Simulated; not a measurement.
Relaxations of different proposals for one formula. TaO2(OH). Multiplicity 1 throughout.

Method: B3LYP (VWN5)-D3(BJ)/def2-TZVP with def2 ECPs, restricted.

|  | start | first stationary point | final structure | point group | ΔE (kcal/mol) |
|---|---|---|---|---|---|
| A | trigonal planar | first-order saddle (Cs; pyramidal, angles summing to 326°; against the end: sorted bond angles differing by up to 10°; H–O–Ta–O torsions 58° against 2/116°) | same bonds, pyramidal, angles summing to 326° | C1 | 0.0 |
| B | pyramidal, angles summing to 284° | minimum | same bonds, pyramidal, angles summing to 326° | C1 | 0.0 |
| C | T-shaped | first-order saddle (Cs; trigonal planar; against the end: sorted bond angles differing by up to 16°; H–O–Ta–O torsions 0/180° against 2/116°) | same bonds, pyramidal, angles summing to 326° | C1 | 0.0 |
| D | T-shaped | first-order saddle (Cs; trigonal planar; against the end: sorted bond angles differing by up to 16°; H–O–Ta–O torsions 0/180° against 2/116°) | same bonds, pyramidal, angles summing to 326° | C1 | 0.0 |

A symmetric start tends to keep its symmetry and may stop on a saddle point; such points were followed down their imaginary modes. ΔE is the electronic energy of the final structure above the lowest one found. Bonds are judged by distance (1.2 times the sum of covalent radii, 1.32 for bridging hydrogen, 1.5 where pieces are held stiffly; atoms across a flat four-ring of two O, N, S or halogen bridges, and doubly bridged s-block atoms, are not joined). These are local relaxations, not a global search.
Spin–orbit coupling is left out, which matters for heavy atoms.
